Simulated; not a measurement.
Consider the formal exchange of groups at the Si–N bond: `C[SiH](N)S` + `[SiH3]Cl` → `C[SiH](S)[SiH2]Cl` + NH₃.

Isolated molecules relaxed with PBE0-D4/def2-TZVP; ΔE leaves out vibrations. CCSD(T)/CBS is the MP2 limit (def2-TZVPP, def2-QZVPP) plus CCSD(T) − MP2 in def2-TZVPP, frozen cores. This one scheme is used for every species. Functionals use def2-TZVPP. B3LYP here is the variant with VWN-RPA as its local correlation; programs differ in this. Each species was taken in one conformer, which may not be the lowest.

Is it downhill or uphill in electronic energy at CCSD(T)/CBS, and by how much? (Estimate.)

The calculation gave: Uphill: ΔE = +52.1 kJ/mol.

What do these levels give: PBE-D4, r2SCAN-D4, PBE0-D4, B3LYP-D4, ωB97X-V, PBE, B3LYP, MP2/def2-TZVPP, SCS-MP2/def2-TZVPP, CCSD/def2-TZVPP, HF/CBS(def2), CCSD/CBS(def2)? (Best estimate.)

Computed: PBE-D4 31.7, r2SCAN-D4 48.6, PBE0-D4 38.7, B3LYP-D4 49.3, ωB97X-V 52.9, PBE 37.6, B3LYP 58.9, MP2/def2-TZVPP 58.2, SCS-MP2/def2-TZVPP 62.3, CCSD/def2-TZVPP 57.9, HF/CBS(def2) 80.0, CCSD/CBS(def2) 56.3 kJ/mol.

Largest T1 diagnostic among the species: 0.011.

The D4 term adds −9.6 kJ/mol with B3LYP and −5.8 kJ/mol with PBE0; it sums over pairs of atoms, weighted by their polarisabilities, and B3LYP, whose exchange is more repulsive, gets the larger term. In def2-TZVPP, CCSD(T) changes the Hartree–Fock value by −24.6 kJ/mol (the triples alone add −4.2 kJ/mol) and MP2 changes it by −20.1 kJ/mol.

Wall-clock times of runs on species here (4 to 12 atoms): PBE-D4/def2-TZVPP single point (4 runs), 1.1 to 3.8 s each; r2SCAN-D4/def2-TZVPP single point (4 runs), 1.4 to 8 s each; PBE0-D4/def2-TZVP relaxation (4 runs), 2.4 to 50 s each; CCSD(T)/def2-TZVPP single point (4 runs), 1.6 s to 4.8 min each. They ran on 2 to 4 threads of various AMD EPYC and Arm Neoverse processors (where recorded). Some hosts were shared, and the program was a development build.
